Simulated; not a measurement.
C$_{2}$H$_{5}$BOSi at its PBE0-D4/def2-TZVP geometry, where that method's forces vanish. Charge 0, multiplicity 1. The bonds changed during the relaxation, so this is another structure than the one it started from.

```xyz
10

B     0.9073    0.5087    1.2836
C    -0.1499    0.3226    0.2139
C    -1.1656    1.1638    0.2547
Si   -0.0682   -0.9957   -1.0995
O    -2.0475    1.8974    0.2930
H     1.8530   -0.2237    1.2986
H     0.8022    1.3731    2.1027
H     1.1659   -0.8171   -1.9035
H    -1.2567   -0.8960   -1.9859
H    -0.0404   -2.3331   -0.4575
```

**Question.** What forces (eV/Å) does B3LYP-D4/def2-TZVPP give on these atoms? (An estimate is asked.)

**Answer.** The program gave:
```
B1   0.128  0.001  0.108
C2  -0.008  0.053  0.050
C3   0.205 -0.177 -0.020
Si4  0.018 -0.134 -0.126
O5  -0.266  0.215  0.008
H6  -0.097  0.085  0.009
H7   0.023 -0.101 -0.086
H8  -0.081 -0.018  0.048
H9   0.077 -0.008  0.056
H10  0.000  0.083 -0.048
```

B3LYP here is the variant with VWN-RPA as its local correlation; programs differ in this.

Wall times of runs on this molecule (10 atoms): PBE0-D4/def2-TZVPP single point, 2.5 s; B3LYP-D4/def2-TZVPP single point, 4.3 s; PBE0-D4/def2-TZVP vibrational analysis, 2.1 min; PBE0-D4/def2-TZVP relaxation, 2.1 min. They ran on 2 threads of Intel Xeon Platinum 8581C. The hosts were shared, and the program was a development build.
